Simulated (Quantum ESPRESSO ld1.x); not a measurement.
Values are calculated unless marked as measured or tabulated.
Problem. The aim is the radium ion Ra2+ in [Rn]. This ld1.x (Quantum ESPRESSO 7.5) run was made with `OMP_NUM_THREADS=1 ld1.x < ld1.in > ld1.out`. Can the result be used? Name any fault.

```
 &input
    zed=88.0,
    iswitch=1,
    rel=0,
    lsd=1,
    dft='PW',
    config='[Rn] 7s4',
    verbosity='high',
    prefix='ld1',
    max_out_wfc=37,
    file_charge='ld1.rho',
 /
```

Output (excerpt):

```
     Program LD1 v.7.5 starts

 %%%%%%%%%%%%%%%%%%%%%%%%%%%%%%%%%%%%%%%%%%%%%%%%%%%%%%%%%%%%%%%%%%%%%%%%%%%%%%
     Error in routine el_config (16):
     wrong occupancy:4
 %%%%%%%%%%%%%%%%%%%%%%%%%%%%%%%%%%%%%%%%%%%%%%%%%%%%%%%%%%%%%%%%%%%%%%%%%%%%%%

     stopping ...
```

Solution. No (refused). The line at issue: config='[Rn] 7s4'. The program stops in el_config with "wrong occupancy:4": an s shell holds at most 2 electrons. The sound input gives -23088.1218 hartree.
